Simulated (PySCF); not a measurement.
C$_{5}$H$_{6}$N (SMILES c1cc[nH+]cc1), charge +1, singlet, geometry from GFN2-xTB.

The PySCF input:
```python
from pyscf import gto, scf, ci

mol = gto.M(
    atom='''
N    -0.00300257   -0.00278217    1.30927041
C     0.00324592    0.00300766   -1.41538575
C     0.00158461    1.17076713    0.66910507
C    -0.00464209   -1.17360018    0.66410906
C    -0.00155375   -1.19967832   -0.71622101
C     0.00482705    1.20271135   -0.71110135
H     0.00572175    0.00530176   -2.49497163
H     0.00261701    2.07147618    1.26547810
H    -0.00840101   -2.07683562    1.25663777
H    -0.00287879   -2.14464987   -1.23615694
H     0.00852759    2.14988403   -1.22700500
H    -0.00533904   -0.00494713    2.32808872
''',
    basis='sto-3g',
    charge=1,
    verbose=5,
)

mf = scf.RHF(mol)
mf.kernel()

myci = ci.CISD(mf)
myci.kernel()
print('E(CISD) = %.10f' % myci.e_tot)
```

Task: Give the SCF-reference HOMO energy at the level PySCF with CISD/STO-3G.

Result: -14.62 eV

Task: Estimate the number of basis functions that CISD/STO-3G returns for this input.

Result: 36

Task: What is the computed SCF-reference Mulliken (on the basis functions themselves) charges in atom order (CISD/STO-3G)?

Result: N1 -0.25, C2 0.03, C3 0.13, C4 0.13, C5 -0.04, C6 -0.04, H7 0.14, H8 0.16, H9 0.16, H10 0.14, H11 0.14, H12 0.31

Task: Give the nuclear repulsion energy at the level CISD/STO-3G.

Result: 217.2715 Eh

Task: Give the total energy at the level CISD/STO-3G.

Result: -244.4299 Eh
